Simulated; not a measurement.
Calculation: PBE0-D3(BJ)/def2-SVP // PBE-D3(BJ)/def2-SVP. Isolated molecules, 0 K electronic values unless said otherwise.  In the def2 sets, heavy atoms carry core potentials.

Reference species: Zn phthalocyanine (neutral, multiplicity 1).

```
Quantity                                                         Value
------------------------------------------------------------  --------
mean distance from the central atom to its bonded neighbours   2.007 Å
LUMO                                                          -3.00 eV
HOMO–LUMO gap                                                  2.37 eV
dipole moment                                                   0.00 D
```

After one change: the mean distance from the central atom to its bonded neighbours falls by 0.014 Å; the LUMO stays essentially unchanged; the HOMO–LUMO gap rises by 0.10 eV; the dipole moment is nearly the same.

Task: Which change was made? The new species is one of these.
A) titanyl phthalocyanine
B) hexadecafluoro Zn phthalocyanine
C) chloroaluminium phthalocyanine
D) Pd phthalocyanine

Result: D, Pd phthalocyanine
